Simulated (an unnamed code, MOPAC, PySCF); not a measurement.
Species: C2HCl2F2 (charge 0, doublet). SMILES: F[C](F)C(Cl)Cl
Geometry: optimised at B3LYP-D3(BJ)/def2-TZVP (unnamed code).

Property: enthalpy of formation at 298 K, in kcal/mol. Terms: valence correlation only; UHF or UKS for open shells; non-relativistic; no spin-orbit coupling; 6-31G* and kin with 6d, 5d where marked; no dispersion term unless named. Basis-set limits of correlation are two-point, X^-3; Hartree-Fock from the larger set. [CCSD(T)-MP2]/basis is that difference in the basis named. First-principles rows: single points at B3LYP-D3(BJ) geometries (unnamed code), with unscaled harmonic terms from B3LYP/6-31G* (unnamed code) at its own minima, enthalpies of formation by atomisation with measured atoms. Semi-empirical rows: MOPAC heats of formation at their own minima for 298 K.

Coupled cluster (unnamed code) is a level with limits of its own, used here on species with T1 under 0.025 (0.045 for open shells) and stable references: RI-MP2/CBS(cc-pV(T+d)Z,cc-pV(Q+d)Z)+[CCSD(T)-MP2]/cc-pV(T+d)Z.

Value to compare with, RI-MP2/CBS(cc-pV(T+d)Z,cc-pV(Q+d)Z)+[CCSD(T)-MP2]/cc-pV(T+d)Z (unnamed code): -74.4 kcal/mol.

| level | program | enthalpy of formation at 298 K (kcal/mol) | difference |
|---|---|---|---|
| MNDO | MOPAC | -102.6 | -28.2 |
| HF/6-31G* | unnamed code | 122.7 | 197.1 |
| PBE/def2-SVP | unnamed code | -121.9 | -47.5 |
| B3LYP/3-21G | unnamed code | -34.1 | 40.3 |
| B3LYP/6-31G* | unnamed code | -69.7 | 4.7 |
| B3LYP/6-31+G* | unnamed code | -55.6 | 18.8 |
| B3LYP/def2-SVP | unnamed code | -76.5 | -2.1 |
| B3LYP/cc-pVDZ | unnamed code | -58.7 | 15.7 |
| M06-2X/6-31G* (5d) | PySCF | -81.2 | -6.8 |
| B3PW91/6-31G* (5d) | PySCF | -80.3 | -5.9 |
| wB97M-V/def2-TZVPD | unnamed code | -79.4 | -5.0 |
| wB97X-V/def2-TZVPD | unnamed code | -79.6 | -5.2 |
| B2PLYP-D3(BJ)/def2-TZVPD | unnamed code + dftd3 | -70.5 | 3.9 |

Among the 10 habitual levels, HF/6-31G* lies farthest from RI-MP2/CBS(cc-pV(T+d)Z,cc-pV(Q+d)Z)+[CCSD(T)-MP2]/cc-pV(T+d)Z (unnamed code) (197.1 kcal/mol) and B3LYP/def2-SVP nearest (-2.1); 5 of 10 lie above it, and their mean absolute difference is 36.7 kcal/mol, the median 17.2. One case shows no general order.

The levels are drawn from those run, B3LYP/6-31G* more often than the rest, none by its result; left out are runs that failed, that the program found above a lower state of the same kind, or whose <S^2> lies over 0.5 above the pure value.
